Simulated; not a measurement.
Q: Valence configurations of the astatine ion At3+. All-electron calculation, scalar-relativistic Kohn-Sham, PBE, spin-polarised, spherical densities, point nucleus; open shells are filled with parallel spins first (spin-orbit coupling, left out, can overturn this in heavy ions). Program: a radial shooting solver on a logarithmic mesh with Libxc functionals. Order these by energy: [Xe] 4f13.5 5d10 6s2 6p2.5; [Xe] 4f13 5d10 6s2 6p3; [Xe] 4f14 5d8 6s2 6p4; [Xe] 4f14 5d10 6s1 6p3; [Xe] 4f14 5d10 6p4; [Xe] 4f14 5d10 6s1.5 6p2.5; [Hg] 6p2; [Xe] 4f13 5d10 6s1 6p4; [Xe] 4f14 5d9 6s2 6p3; [Xe] 4f14 5d9 6s1 6p4.

A: From the lowest, in eV above it: [Hg] 6p2 0.000; [Xe] 4f14 5d10 6s1.5 6p2.5 6.477; [Xe] 4f14 5d10 6s1 6p3 12.623; [Xe] 4f14 5d10 6p4 30.413; [Xe] 4f14 5d9 6s2 6p3 37.508; [Xe] 4f14 5d9 6s1 6p4 53.395; [Xe] 4f14 5d8 6s2 6p4 80.307; [Xe] 4f13.5 5d10 6s2 6p2.5 98.235; [Xe] 4f13 5d10 6s2 6p3 201.28; [Xe] 4f13 5d10 6s1 6p4 217.44. NIST lists [Hg] 6p2 as the ground configuration; this level of theory agrees among the configurations tried. The energies are those of spherical high-spin densities, not of single terms.

Run times: 10 timed runs behind this needed 0.42 to 0.44 s of wall time each (median 0.43 s), on one thread (processor not recorded).
